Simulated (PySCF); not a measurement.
## Löwdin shares of the frontier orbitals

Cu(NCMe)(NH2), C2H5CuN2 (singlet state).
Geometry (PBE0-D3(BJ)/def2-SVP, Å), atoms numbered from 1 in this order:
```
atom  x, y, z in Å
Cu1    0.0141    0.1287   -1.7426
N2    -0.0021    0.0829    0.0995
C3     0.0012    0.0314    1.2551
C4     0.0038   -0.0402    2.7005
H5    -0.0166    0.9712    3.1322
H6     0.9085   -0.5596    3.0495
H7    -0.8795   -0.5943    3.0507
N8     0.0327    0.2668   -3.5572
H9     0.8397   -0.1896   -3.9866
H10   -0.7772   -0.1741   -3.9967
```

Method: PySCF 2.14.0, density-fitted response routines, TDDFT B3LYP/def2-SVPD, vertical, gas phase, core orbitals frozen in the response.

Kohn–Sham orbitals with the atoms that hold most of them (Löwdin shares over 4%, at most four atoms; ? is withheld):

```csv
orbital,ε (eV),atoms
LUMO+2,-0.58,"C4 33%, C3 19%, Cu1 16%, H5 10%"
LUMO+1,-0.85,"N2 33%, C3 32%, C4 12%, Cu1 9%"
LUMO,-0.92,?
HOMO,-4.77,"N8 59%, Cu1 21%, H10 9%, H9 9%"
HOMO-1,-5.98,?
HOMO-2,-6.93,Cu1 90%
HOMO-3,-6.93,Cu1 99%
```

(1) Give the leading atoms of the HOMO-1.

(2) Give the leading atoms of the LUMO.

(3) How does S1 compare with the orbital gap of 3.85 eV?

(4) Give energy, strength and leading configuration of S1, S2, S4 and S5, and follow the Löwdin shares of the leading atoms from the occupied to the empty orbital.

Results:

(1) Cu1 (bonded to 2 N) 71%; N8 (bonded to Cu and 2 H) 18%.

(2) N2 (bonded to C and Cu) 33%; C3 (bonded to C and N) 32%; C4 (bonded to C and 3 H) 12%; Cu1 (bonded to 2 N) 12%. By element: carbon 44%, nitrogen 33% or more, copper 12%.

(3) S1 is at 3.02 eV (f = 0.0025), 0.83 eV below the gap, made of HOMO→LUMO (99%). Without the coupling terms of the response equations the lowest excitation would equal the gap.

(4) 
- S1 (3.02 eV, f 0.0025), HOMO→LUMO (99%): N8 59% → at most 12%, Cu1 21% → 12%, N2 at most 4% → 33%, C3 at most 4% → 32%; the Löwdin share of copper is 21% in HOMO and 12% in LUMO
- S2 (3.32 eV, f 0.061), HOMO→LUMO+1 (90%): N8 59% → at most 10%, Cu1 21% → 9%, N2 at most 4% → 33%, C3 at most 4% → 32%; the Löwdin share of copper is 21% in HOMO and 9% in LUMO+1
- S4 (4.00 eV, f 0.0098), HOMO-1→LUMO (99%): Cu1 71% → 12%, N8 18% → at most 12%, N2 at most 4% → 33%, C3 at most 4% → 32%; the Löwdin share of copper is 71% in HOMO-1 and 12% in LUMO
- S5 (4.09 eV, f 0.032), HOMO-1→LUMO+1 (93%): Cu1 71% → 9%, N8 18% → at most 10%, N2 at most 4% → 33%, C3 at most 4% → 32%; the Löwdin share of copper is 71% in HOMO-1 and 9% in LUMO+1

Löwdin shares depend on the basis, the more so with diffuse functions.

Run time: the TDDFT B3LYP/def2-SVPD run behind this (10 atoms in its input) needed 45 s of wall time on one thread of Arm Neoverse N1, with a peak memory of 0.76 GiB. The host was shared with other jobs.
